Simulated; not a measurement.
# A barrier at the coupled-cluster level

Start structure (AlNH4F2, closed shell), relaxed at PBE0-D4/def2-TZVP:

```xyz
8
angstrom
Al -0.8278 -0.6159 -0.1358
H -1.7959 0.0627 -1.1839
F 0.0319 -1.9574 -0.6306
F -1.3021 -0.6257 1.4637
H 0.7152 1.4671 -0.4924
N 0.7568 0.6311 0.0808
H 1.6043 0.1236 -0.1565
H 0.8177 0.9145 1.0546
```

The step: AlHF₂ ([F][AlH][F]) + NH₃ → AlNH₂F₂ ([NH2][Al]([F])[F]) + H₂; bonds formed: H2–H5; dative contacts that become bonds: Al1–N6; bonds broken: Al1–H2, H5–N6. Basis: def2-TZVPP and def2-QZVPP; cores frozen in the correlated methods. Extrapolation: Hartree–Fock as exp(−7.88 √X), correlation as X^−2.97. Energies below are by CCSD(T) at an estimated basis limit (MP2 extrapolated from triple and quadruple zeta, plus CCSD(T) − MP2 in triple zeta).

**Question.** What are the electronic barrier and the energy of the step, from the start structure to the end structure? (An estimate is asked for; the value comes from the calculation.)

**Answer.** The calculation gives: Barrier 1.592 eV; step energy 0.683 eV (uphill); reverse barrier, their difference, 0.909 eV. Barrier and step energy count from the start structure, the reverse barrier from the end structure.

The saddle point: One imaginary mode of 1211i cm⁻¹.
| pair | start (Å) | saddle (Å) | end (Å) |
| --- | --- | --- | --- |
| Al1–N6 | 2.03 | 1.86 | 1.75 |
| H2–H5 | 2.96 | 1.01 | 0.76 |
| Al1–H2 | 1.58 | 1.78 | 2.28 |
| H5–N6 | 1.01 | 1.41 | 2.81 |

Zero-point energy (harmonic, PBE0-D4): ZPE is 1.391 eV at the start and 1.249 eV at the saddle, so the barrier goes from 1.592 to 1.450 eV.

No T1 diagnostic of these runs exceeds 0.013.

The step is the kind of exchange with an N–H group that builds nitride films in atomic layer and chemical vapour deposition.

Labels in which every atom is bracketed show which atoms are joined, not bond orders.

For scale, one of the runs: CCSD(T)/def2-TZVPP, 191 basis functions, launched by `dft run in.yaml --threads 2 --pin off --events-out ev --progress --plain --max-ram 4352MiB`. The run took 64 s on 2 CPU threads of an Arm Neoverse V1 (shared host), with 2.2 GiB of host memory at its peak.
